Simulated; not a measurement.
Reactions of `[CH3][AlH][SiH2][SnH3]`.

Program: an electronic-structure code. Geometries: PBE0-D4/def2-TZVP. ΔE: electronic, gas phase. CCSD(T)/CBS is the MP2 limit (def2-TZVPP, def2-QZVPP) plus CCSD(T) − MP2 in def2-TZVPP, frozen cores. This one scheme is used for every species. Functionals use def2-TZVPP. def2 core potentials past Kr. For Ga, Sn outer-core shells are correlated without core-valence functions, which leaves a few kJ/mol of doubt a bond. Scalar relativity is left out up to krypton. One conformer a species, not always the lowest. Close contacts that the SMILES don't draw, and that count in the energies: Ga···S 2.62 Å in `S[CH2][GaH2]`.

```
                                                                             reaction  CCSD/CBS(def2) (kJ/mol)  PBE-D4 (kJ/mol)  CCSD(T)/CBS(def2) (kJ/mol)
             `[CH3][AlH][SiH2][SnH3]` + `CCBS` → `CC[BH][AlH][CH3]` + `S[SiH2][SnH3]`                       97              107                          99
                   `[CH3][AlH][SiH2][SnH3]` + HCl → `[CH3][AlH][Cl]` + `[SiH3][SnH3]`                     -161             -143                        -158
                   `[CH3][AlH][SiH2][SnH3]` + `CF` → `FC[SiH2][SnH3]` + `[CH3][AlH2]`                       41               48                          42
                   `[CH3][AlH][SiH2][SnH3]` + H₂S → `[SH][SnH3]` + `[CH3][AlH][SiH3]`                      -20              -14                         -19
`[CH3][AlH][SiH2][SnH3]` + `S[CH2][GaH2]` → `S[SiH2][SnH3]` + `[CH3][AlH][CH2][GaH2]`                     -110              -92                        -107
   `[CH3][AlH][SiH2][SnH3]` + `[NH2][AlH2]` → `[CH3][AlH][NH][AlH2]` + `[SiH3][SnH3]`                      -86              -70                         -85
               `[CH3][AlH][SiH2][SnH3]` + `FBS` → `F[SiH2][SnH3]` + `[CH3][AlH][BH]S`                       46               59                          48
                        `[CH3][AlH][SiH2][SnH3]` + H₂ → `[CH3][AlH][SiH3]` + `[SnH4]`                       19               27                          25
               `[CH3][AlH][SiH2][SnH3]` + `CBN` → `CB[NH][AlH][CH3]` + `[SiH3][SnH3]`                      -68              -48                         -66
        `[CH3][AlH][SiH2][SnH3]` + `FC(F)F` → `F[C](F)(F)[SnH3]` + `[CH3][AlH][SiH3]`                       88               83                          87
```

Largest T1 diagnostic: 0.014, for `[CH3][AlH][BH]S`.

Wall-clock times of runs on species here (2 to 15 atoms): PBE-D4/def2-TZVPP single point (26 runs), 0.1 to 4.3 s each on 2 to 4 threads; PBE0-D4/def2-TZVP relaxation (26 runs), 0.15 s to 1.8 min each on 2 to 4 threads, plus one NVIDIA H100 GPU for one of the runs; MP2/def2-QZVPP single point (16 runs), 4.4 to 42 s each on 2 to 4 threads, plus one NVIDIA H100 GPU for one of the runs; PBE0-D4/def2-TZVP vibrational analysis (23 runs), 0.15 s to 4.3 min each on 2 to 4 threads, plus one NVIDIA H100 GPU for one of the runs. They ran on various AMD EPYC and Arm Neoverse processors (where recorded). Some hosts and some GPUs were shared, and the program was a development build.
